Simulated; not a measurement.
`[CH3][GeH2][C]#N` + H₂S → `[CH3][GeH2][SH]` + `C#N` at 600 K and 1 bar (ligand exchange at a Ge–C bond).

Calculated with an electronic-structure code (gas phase, PBE0-D4/def2-TZVP geometries, no zero-point term in ΔE). CCSD(T)/CBS adds triple-zeta CCSD(T) − MP2 to the extrapolated MP2 energy (def2 sets, frozen cores). This one scheme is used for every species. For Ge outer-core shells are correlated without core-valence functions, which leaves a few kJ/mol of doubt a bond. Scalar relativity is left out up to krypton. One conformer a species, not always the lowest.

```
           species  CCSD(T)/CBS energy (Eh)  H − E (kJ/mol)  S (J/(mol·K))
`[CH3][GeH2][C]#N`              -2209.91781           213.1          406.1
               H₂S               -398.97279            60.8          230.9
 `[CH3][GeH2][SH]`              -2515.57584           215.1          406.6
             `C#N`                -93.32098            64.3          228.4
```

H − E and S are ideal-gas, rigid-rotor, harmonic terms from PBE0-D4/def2-TZVP, for one conformer and one mirror image of each species. 1 Eh = 2625.50 kJ/mol, R = 8.31446 J/(mol·K).

Question: By hand: ΔE, ΔH, ΔS and ΔG.

Answer: ΔE = (-2515.57584) + (-93.32098) − (-2209.91781) − (-398.97279) = -0.00622 Eh = -16.3 kJ/mol. Δ(H − E) = 215.1 + 64.3 − 213.1 − 60.8 = 5.5, so ΔH = -10.8 kJ/mol. ΔS = 406.6 + 228.4 − 406.1 − 230.9 = -2.0 J/(mol·K). ΔG = -10.8 − 600 × (-2.0)/1000 = -9.6 kJ/mol.

Question: By hand: the equilibrium constant, and the temperature at which ΔG would vanish if ΔH and ΔS stayed fixed.

Answer: log₁₀ K = −ΔG/(RT ln 10) = 0.8. ΔG = 0 at ΔH/ΔS = 5400 K, far beyond where these terms or the molecules hold.

The number of gas molecules stays the same, so ΔS is small and ΔH decides. A doubt of 5 kJ/mol in ΔE shifts log₁₀ K by 0.4 here. Other conformers and mirror images would add mixing entropy, several J/(mol·K) or more a flexible species. These are equilibria of isolated gas molecules and say nothing of rates. Largest T1 diagnostic: 0.014 (customary marks: 0.02 for closed shells, 0.045 for open ones).

Wall times of runs on species here (3 to 9 atoms): PBE0-D4/def2-TZVP relaxation (4 runs), 0.6 to 23 s each; PBE0-D4/def2-TZVP vibrational analysis (4 runs), 2.9 s to 4.5 min each. They ran on 2 threads of AMD EPYC 7R13 (where recorded). Some hosts were shared, so the times are rough. The program was a development build.
